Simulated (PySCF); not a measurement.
**Size series: nanocrystal SiC surface**

All values: TDA B3LYP/6-31G*, gas phase, PySCF SCF with an in-house response code, fitting set def2-universal-JFIT up to Ne and JKFIT beyond, grid level 1 (kernel 0), vertical, one conformer each, geometries GFN2-xTB; core orbitals frozen in the response, virtual orbitals above 1.5 Eh left out. The lowest 6 singlets were sought, and the brightest is taken among them. The runs took 6 to 20 CPU minutes each on shared server CPUs.

Some members have dark charge-transfer states, which this functional places too low. Without diffuse functions Rydberg states are missing, so unbound LUMOs, wide gaps and states within about 2 eV of the ionisation energy come out too high, and electron affinities are rough. Tubes, flakes and crystal cuts are finite pieces capped as the formulas show; sizes are those of the cut before relaxation. The basis has no diffuse functions, so the polarisability comes out too low.

| diameter / angstrom | formula | HOMO-LUMO gap / eV | S1 / eV | polarisability / bohr³ | T1 (TDA) / eV | f(S1) |
| --- | --- | --- | --- | --- | --- | --- |
| 7.8 | C12H30O2Si15 | 6.26 | 5.50 | 398 | 5.38 | 0.002 |
| 7.9 | C11H28O2Si12 | 7.09 | 6.37 | 336 | 6.23 | 0.003 |
| 8 | C14H30O2Si14 | 6.47 | 5.71 | 394 | 5.62 | 0.004 |
| 8.7 | C14H32OSi15 | 5.09 | 4.38 | 424 | 4.22 | 0.004 |
| 9.7 | C11H26O3Si10 | 6.78 | 6.00 | 304 | 5.85 | 0.001 |
| 9.8 | C8H20O6Si10 | 6.79 | 6.00 | 266 | 5.84 | 0.001 |
| 11.1 | C15H30O3Si12 | 4.66 | 3.88 | 395 | 3.68 | 0.027 |
| 12.3 | C14H36O2Si12 | 6.88 | 6.19 | 375 | 6.09 | 0.002 |

Hardware used for the timed runs behind this: 4 threads of Arm Neoverse N1 or Arm Neoverse V1. The hosts were shared with other jobs.
